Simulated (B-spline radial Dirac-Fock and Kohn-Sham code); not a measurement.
## Core-level shifts of radon with charge state

The computed values come from a radial finite-basis atomic code: Dirac-Fock ΔSCF + Breit + QED. Each ion is free and in its tabulated ground configuration. Correlation energy is missing from these numbers.

Reference: Rn, [Xe] 4f14 5d10 6s2 6p6, with L3 (2p3/2) 14617.6 eV, M4 (3d3/2) 3021.0 eV, M5 (3d5/2) 2893.0 eV, N1 (4s) 1104.9 eV, O5 (5d5/2) 51.03 eV, Kα1 (K-L3) 83780.4 eV, Kβ1 (K-M3) 94854.8 eV, Lℓ (L3-M1) 10128.1 eV. Shifts from it, in eV (a dash: the subshell is empty, belongs to an open shell averaged over j, or its hole state is left out as unreliable):

| ion | configuration | L3 (2p3/2) | M4 (3d3/2) | M5 (3d5/2) | N1 (4s) | O5 (5d5/2) | Kα1 | Kβ1 | Lℓ |
| --- | --- | --- | --- | --- | --- | --- | --- | --- | --- |
| Rn⁺ | [Xe] 4f14 5d10 6s2 6p5 | +10.3 | +10.3 | +10.3 | +10.2 | +10.0 | +0.08 | +0.11 | +0.03 |
| Rn²⁺ | [Xe] 4f14 5d10 6s2 6p4 | +21.6 | +21.5 | +21.5 | +21.5 | +21.0 | +0.18 | +0.28 | +0.07 |
| Rn³⁺ | [Xe] 4f14 5d10 6s2 6p3 | +33.8 | +33.7 | +33.7 | +33.5 | +32.7 | +0.32 | +0.49 | +0.13 |
| Rn⁴⁺ | [Xe] 4f14 5d10 6s2 6p2 | +46.8 | +46.6 | +46.6 | +46.4 | +45.0 | +0.48 | +0.75 | +0.21 |
| Rn⁵⁺ | [Xe] 4f14 5d10 6s2 6p1 | +60.6 | +60.3 | +60.3 | +60.0 | +58.0 | +0.68 | +1.06 | +0.31 |
| Rn⁶⁺ | [Xe] 4f14 5d10 6s2 | +75.1 | +74.7 | +74.7 | +74.2 | +71.6 | +0.91 | +1.43 | +0.43 |
| Rn⁷⁺ | [Xe] 4f14 5d10 6s1 | +91.8 | +91.3 | +91.3 | +90.5 | +87.0 | +1.10 | +1.75 | +0.69 |
| Rn⁸⁺ | [Xe] 4f14 5d10 | +109.2 | +108.5 | +108.5 | +107.5 | +102.9 | +1.47 | +2.28 | +0.87 |
| Rn⁹⁺ | [Xe] 4f14 5d9 | +134.7 | +133.6 | – | +132.1 | – | +1.40 | +2.66 | +1.30 |

Over this range L3 (2p3/2) moves by +134.7 eV and Kα1 by +1.4 eV: a line is a difference of two levels that shift in the same direction.
